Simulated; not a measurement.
`C=CCCO` + `CO[SiH3]` → `C=CCO[SiH3]` + `CCO`  (formal exchange of groups at a C–C bond)

Program: an electronic-structure code. Geometries: PBE0-D4/def2-TZVP. ΔE: electronic, gas phase. CCSD(T)/CBS adds triple-zeta CCSD(T) − MP2 to the extrapolated MP2 energy (def2 sets, frozen cores). DFT in def2-TZVPP. B3LYP here is the variant with VWN-RPA as its local correlation; programs differ in this. Each species was taken in one conformer, which may not be the lowest.

```json
{"level": "B3LYP-D4", "ΔE (kJ/mol)": "-7.5"}
{"level": "B2PLYP", "ΔE (kJ/mol)": "-8.7"}
{"level": "PBE0", "ΔE (kJ/mol)": "-7.2"}
{"level": "B3LYP", "ΔE (kJ/mol)": "-11.0"}
{"level": "HF/def2-QZVPP", "ΔE (kJ/mol)": "-13.0"}
{"level": "SCS-MP2/def2-QZVPP", "ΔE (kJ/mol)": "-6.4"}
{"level": "HF/CBS(def2)", "ΔE (kJ/mol)": "-13.1"}
{"level": "CCSD/CBS(def2)", "ΔE (kJ/mol)": "-6.7"}
```

Task: What does CCSD(T)/CBS give? (Best estimate.)

Result: the program gave: -5.7 kJ/mol. The listed levels differ from it by -1.8, -3.0, -1.5, -5.3, -7.3, -0.7, -7.4, -1.0 kJ/mol.

Largest T1 diagnostic among the species: 0.011.

The D4 term adds +3.5 kJ/mol with B3LYP and +1.7 kJ/mol with PBE0; it sums over pairs of atoms, weighted by their polarisabilities, and B3LYP, whose exchange is more repulsive, gets the larger term. In def2-TZVPP, CCSD(T) changes the Hartree–Fock value by +7.2 kJ/mol (the triples alone add +1.0 kJ/mol) and MP2 changes it by +8.4 kJ/mol.

CCSD(T)/CBS has its own doubt, a few kJ/mol and more with outer-core shells, so smaller differences from it don't rank the levels.

Wall times of runs on species here (9 to 13 atoms): PBE0-D4/def2-TZVPP single point (4 runs), 2.2 to 3.2 s each; PBE0-D4/def2-TZVP relaxation (4 runs), 14 to 41 s each; MP2/def2-QZVPP single point (4 runs), 15 to 35 s each; CCSD(T)/def2-TZVPP single point (4 runs), 30 s to 3.9 min each. They ran on 2 to 4 threads of Arm Neoverse V1 (where recorded). Some hosts were shared, and the program was a development build.
